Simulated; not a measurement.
LaCp2F(THF) (C14H18FLaO). Charge 0, multiplicity 3. Geometry PBE-D4/def2-SVP, that of the neutral singlet; atoms count from 1.

```csv
atom,x (Å),y (Å),z (Å)
La1,0.5650,-1.1609,0.2371
C2,1.8535,-2.4059,-1.9594
C3,2.9251,-1.9972,-1.1058
C4,3.0035,-0.5780,-1.1469
C5,1.9853,-0.1066,-2.0327
C6,1.2832,-1.2359,-2.5422
H7,1.5557,-3.4422,-2.1722
H8,3.5797,-2.6612,-0.5241
H9,3.7300,0.0426,-0.6048
H10,1.8109,0.9420,-2.3123
H11,0.4553,-1.2144,-3.2639
C12,-1.5776,-2.9797,0.6040
C13,-1.6646,-2.6085,-0.7729
C14,-2.1015,-1.2538,-0.8356
C15,-2.2863,-0.7901,0.5029
C16,-1.9685,-1.8574,1.3918
H17,-1.2927,-3.9686,0.9911
H18,-1.4562,-3.2591,-1.6331
H19,-2.3000,-0.6838,-1.7546
H20,-2.6594,0.2018,0.7965
H21,-2.0178,-1.8266,2.4888
F22,1.4666,-1.3499,2.2259
O23,0.2803,1.3571,0.6407
C24,0.1339,1.8307,2.0127
C25,-0.2809,3.2927,1.8754
C26,-1.1123,3.2693,0.5831
C27,-0.3196,2.2967,-0.2884
H28,1.0957,1.6662,2.5366
H29,-0.6498,1.2210,2.5167
H30,-0.8472,3.6537,2.7558
H31,0.6118,3.9420,1.7534
H32,-2.1289,2.8695,0.7834
H33,-1.2243,4.2644,0.1104
H34,-0.9437,1.7263,-1.0074
H35,0.4959,2.8038,-0.8499
```

In the def2 sets La takes a core potential; there is no spin–orbit coupling. Single mean-field runs in def2-TZVP are fitted with def2-universal-jkfit. At PBE0-D4/def2-TZVP a singlet of charge 0 lies 4.36 eV below the triplet at the same geometry.

Question: Estimate the Mulliken populations of the heavy atoms from the PBE0/def2-TZVP orbitals of the program.

Answer: 
```
atom  charge (e)  spin (α − β)  d electrons
 La1        0.99          0.54         1.48
  C2       -0.20          0.05            –
  C3       -0.24          0.00            –
  C4       -0.18          0.12            –
  C5       -0.22          0.01            –
  C6       -0.21         -0.01            –
 C12       -0.30          0.37            –
 C13       -0.24          0.18            –
 C14       -0.14          0.56            –
 C15       -0.22         -0.23            –
 C16       -0.06          0.49            –
 F22       -0.53          0.02            –
 O23       -0.32         -0.01            –
 C24       -0.11          0.00            –
 C25       -0.18          0.00            –
 C26       -0.20          0.00            –
 C27       -0.09          0.00            –
```
Mulliken values depend strongly on the basis.

Question: Where does the spin sit?

Answer: Summed by element: La 0.54, C 1.54, H -0.09, F 0.02, O -0.01, of 2 unpaired in all. Largest on single atoms: C14 0.56, La1 0.54, C16 0.49.

Question: And the Mayer bond orders between heavy atoms (over 0.3)?

Answer: La1–C12 0.34 (2.83 Å); La1–F22 0.80 (2.19 Å); C2–C3 1.32 (1.43 Å); C2–C6 1.27 (1.43 Å); C3–C4 1.31 (1.42 Å); C4–C5 1.24 (1.43 Å); C5–C6 1.34 (1.42 Å); C12–C13 1.31 (1.43 Å); C12–C16 1.04 (1.43 Å); C13–C14 1.05 (1.42 Å); C14–C15 1.29 (1.43 Å); C15–C16 1.35 (1.42 Å); O23–C24 0.89 (1.46 Å); O23–C27 0.91 (1.45 Å); C24–C25 1.02 (1.53 Å); C25–C26 0.99 (1.54 Å); C26–C27 1.03 (1.53 Å).
